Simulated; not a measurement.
The numbers below are computed, except where a source is named.
Species: Np17+. Configuration: [Xe] 4f14 5d8. Level of theory: Dirac Kohn-Sham, AM05, spin-unpolarised, spherical densities, point nucleus; open shells fill j = l - 1/2 first (a radial shooting solver on a logarithmic mesh with Libxc functionals).

Spin-orbit splittings of the eigenvalues, e(l+1/2) - e(l-1/2), with zeta = 2 splitting/(2l+1) and mean radii in bohr:

shell,occ.,splitting (eV),zeta (eV),<r> j=l-1/2,<r> j=l+1/2
2p,6,4038,2692,0.04495,0.05532
3p,6,933.4,622.3,0.1359,0.1546
3d,10,188.3,75.32,0.1332,0.1386
4p,6,245.9,163.9,0.3121,0.3488
4d,10,45.19,18.07,0.3446,0.3555
4f,14,11.97,3.420,0.3424,0.3477
5p,6,63.30,42.20,0.6624,0.7308
5d,8,10.43,4.171,0.7881,0.8080

Cost: the run behind this needed 0.19 s of wall time on one thread (processor not recorded).
